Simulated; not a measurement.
Species: CH₇BO₂Si (charge 0, singlet). SMILES: C[SiH2]B(O)O

Atoms: C1, Si2, B3, O4, O5, H6, H7, H8, H9, H10, H11, H12. Bonds: C1-Si2, C1-H6, C1-H7, C1-H8, Si2-B3, Si2-H9, Si2-H10, B3-O4, B3-O5, O4-H11, O5-H12.

Optimised bond lengths (Å) and angles (degrees) at several levels: HF/def2-TZVP with the program; SVWN5/def2-TZVP with the program; PBE/def2-TZVP with the program; r2SCAN/def2-TZVP with the program; B3LYP-D3(BJ)/def2-TZVP with the program; PBE0/def2-TZVP with the program; wB97X-V/def2-TZVP with the program.

```csv
coordinate,HF/def2-TZVP,SVWN5/def2-TZVP,PBE/def2-TZVP,r2SCAN/def2-TZVP,B3LYP-D3(BJ)/def2-TZVP,PBE0/def2-TZVP,wB97X-V/def2-TZVP
C1-Si2,1.890,1.873,1.896,1.885,1.889,(withheld),1.886
C1-H6,1.086,1.103,1.101,1.094,1.093,1.094,1.095
C1-H7,1.085,1.101,1.099,1.092,1.091,1.092,1.093
Si2-B3,2.059,2.015,2.042,2.034,2.035,(withheld),2.039
Si2-H9,1.482,1.500,1.501,1.491,1.486,1.491,1.489
B3-O4,1.361,1.366,1.382,1.375,1.373,(withheld),1.376
B3-O5,1.351,1.352,1.370,1.362,1.361,(withheld),1.365
O4-H11,0.940,0.973,0.970,0.962,0.961,(withheld),0.960
Si2-C1-H6,111.3,111.0,111.3,111.3,111.2,111.3,111.2
Si2-C1-H7,110.9,111.8,110.9,111.3,111.3,110.9,111.3
H6-C1-H7,107.5,107.2,107.4,107.3,107.5,107.5,107.4
H6-C1-H8,108.1,108.3,108.2,108.1,108.1,108.3,108.2
C1-Si2-B3,112.1,108.4,111.5,110.7,110.7,(withheld),110.6
```

Task: What belongs in the gaps?

Result: 
- C1-Si2, PBE0/def2-TZVP: 1.884
- Si2-B3, PBE0/def2-TZVP: 2.038
- B3-O4, PBE0/def2-TZVP: 1.370
- B3-O5, PBE0/def2-TZVP: 1.358
- O4-H11, PBE0/def2-TZVP: 0.959
- C1-Si2-B3, PBE0/def2-TZVP: 111.4
